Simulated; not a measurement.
Results of a calculation; reference values are marked as such.
Kinetic energies: the exact non-interacting value of the Kohn-Sham orbitals and orbital-free approximations, as 100 (|E| - |E exact|)/|E exact|, negative where the magnitude is too small. Species: Si3+ [Ne] 3s1; Fr+ [Rn]; Cd15+ [Ar] 3d10 4s2 4p3; Eu2+ [Xe] 4f7. Code: a radial shooting solver on a logarithmic mesh with Libxc functionals. Model: non-relativistic Kohn-Sham, exchange-only LDA, spin-polarised, spherical densities, point nucleus. Every spin shell is full or empty, so the densities are truly spherical. Functionals are evaluated on that one density, not self-consistently.

\begin{tabular}{lrrrr}
functional & Si3+ & Fr+ & Cd15+ & Eu2+ \\ \hline
exact (hartree) & 285.174 & 22461.1 & 5375.91 & 10413.3 \\
Thomas-Fermi & -7.56 & -4.48 & -5.42 & -5.02 \\
von Weizsacker & -36.25 & -65.61 & -57.06 & -61.53 \\
TF + vW/9 & -0.48 & -0.66 & -0.65 & -0.74 \\
LC94 & +0.17 & +0.04 & +0.09 & -0.02 \\
APBEK & +0.30 & +0.06 & +0.15 & +0.02 \\
revAPBEK & +0.69 & +0.19 & +0.34 & +0.18 \\
Perdew 92 & -0.46 & -0.65 & -0.64 & -0.73 \\
LKT & +32.63 & +15.41 & +20.00 & +17.46 \\
DePristo-Kress & +0.09 & -0.19 & -0.06 & -0.21 \\
Ernzerhof & +0.28 & -0.46 & -0.34 & -0.50 \\
\end{tabular}

Cost: 4 timed runs behind this needed 0.12 to 0.34 s of wall time each, on one thread (processor not recorded).
